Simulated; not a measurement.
Reactions of `C#C[SiH](O)[AlH][CH3]`.

Program: an electronic-structure code. Geometries: PBE0-D4/def2-TZVP. ΔE: electronic, gas phase. CBS: MP2 limit from def2 TZ/QZ plus the TZ coupled-cluster correction, frozen cores. This one scheme is used for every species, atoms too. No spin–orbit coupling; open shells (•) take unrestricted orbitals. Spin–orbit coupling would lower the free atoms: a little for Al, C, O, Si. For Se outer-core shells are correlated without core-valence functions, so the limit isn't a true one: a few kJ/mol of doubt a bond, and 10 to 20 or more in all where bonds break to atoms. Scalar relativity is left out up to krypton. Each species was taken in one conformer, which may not be the lowest. Close contacts that the SMILES don't draw, and that count in the energies: H···Al 1.94 Å in `B[Se][AlH][CH3]`.

| reaction | HF/CBS(def2) (kJ/mol) |
| --- | --- |
| `C#C[SiH](O)[AlH][CH3]` + `C[SiH2]O` → `[CH3][AlH][O][SiH2]C` + `C#C[SiH2]O` | -199 |
| `C#C[SiH](O)[AlH][CH3]` + H–F → `C#C[SiH](O)F` + `[CH3][AlH2]` | -196 |
| `C#C[SiH](O)[AlH][CH3]` + `CBN` → `CB[NH][AlH][CH3]` + `C#C[SiH2]O` | -101 |
| `C#C[SiH](O)[AlH][CH3]` → Al• + 3 C• + 7 H• + O• + Si• | 3595 |
| `C#C[SiH](O)[AlH][CH3]` → `C#[C][AlH][CH3]` + `O[SiH]` | 134 |
| `C#C[SiH](O)[AlH][CH3]` + `BO` → `B[O][AlH][CH3]` + `C#C[SiH2]O` | -177 |
| `C#C[SiH](O)[AlH][CH3]` + H₂ → `[CH3][AlH2]` + `C#C[SiH2]O` | -57 |
| `C#C[SiH](O)[AlH][CH3]` + `B[SeH]` → `B[Se][AlH][CH3]` + `C#C[SiH2]O` | -118 |
| `C#C[SiH](O)[AlH][CH3]` + `BO` → `[CH3][AlH][BH]O` + `C#C[SiH2]O` | 37 |
| `C#C[SiH](O)[AlH][CH3]` + `O[SiH3]` → `C#C[SiH2]O` + `[CH3][AlH][O][SiH3]` | -201 |

(1) Give the CCSD(T)/CBS values in the same order. (Estimate.)

Largest T1 diagnostic: 0.018, for Al•.

## Answers

(1) Computed: -176, -160, -90, 4886, 151, -152, -24, -139, 39, -176 kJ/mol.

Wall times of runs on species here (2 to 14 atoms): PBE0-D4/def2-TZVP relaxation (19 runs), 0.15 s to 4.4 min each; PBE0-D4/def2-TZVP vibrational analysis (16 runs), 0.15 s to 3.6 min each. They ran on 2 to 4 threads of various AMD EPYC and Arm Neoverse processors (where recorded). Some hosts were shared with other jobs. The program was a development build.
